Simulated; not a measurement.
Geometry optimisation, UKS PBE0/STO-3G.

The input (input.yaml):

```yaml
crystal:
  periodic: [false, false, false]
  atoms:
    - { symbol: C, position_ang: [-1.23236, 1.16252, -0.71518] }
    - { symbol: Si, position_ang: [-0.167, -0.02066, -0.08809] }
    - { symbol: B, position_ang: [0.68612, -1.60295, 0.41996] }
    - { symbol: F, position_ang: [1.83075, -1.77493, 1.06156] }
    - { symbol: H, position_ang: [0.40852, 1.26087, 0.22825] }
magnetization:
  spin_polarized: true
  initial_magnetization: 1
basis:
  gaussian: { orbitals: STO-3G }
hamiltonian:
  xc: pbe0
relax:
  f_tol: 0.02
  max_steps: 50
output:
  orbitals: {}
```

Command:

```bash
$ dft run input.yaml --threads 1 --pin off --max-ram 2048MiB --backend cpu --events-out ev --progress --plain --runs-dir out
```

Problem. Where does it end, and by what steps?

Solution. It converged. Limits of this set-up: minimal basis. After 11 steps the energy has fallen by 0.438 eV; C1 moved furthest, 0.57 Å.

| step | energy less start (eV) | largest force component (eV/Å) | accepted |
| --- | --- | --- | --- |
| 0 | 0.0000 | 1.386 | yes |
| 1 | -0.0823 | 0.642 | yes |
| 2 | -0.0988 | 0.066 | yes |
| 3 | -0.0991 | 0.056 | yes |
| 4 | -0.1044 | 0.388 | yes |
| 5 | -0.1931 | 0.983 | yes |
| 6 | -0.3621 | 0.944 | yes |
| 7 | -0.3634 | 1.456 | yes |
| 8 | -0.4022 | 0.616 | yes |
| 9 | -0.4326 | 0.351 | yes |
| 10 | -0.4362 | 0.198 | yes |
| 11 | -0.4375 | 0.007 | yes |

```xyz
5
Properties=species:S:1:pos:R:3
C -1.489 0.663 -0.823
Si -0.008 0.284 -0.003
B 0.565 -1.540 0.375
F 1.682 -1.830 0.983
H 0.776 1.448 0.375
```

Whether the end is a true minimum wasn't checked by a vibrational analysis.

Time of the run: 35 s on 1 thread of Intel(R) Xeon(R) Processor @ 2.70GHz, on a shared host, peak memory 0.16 GiB.
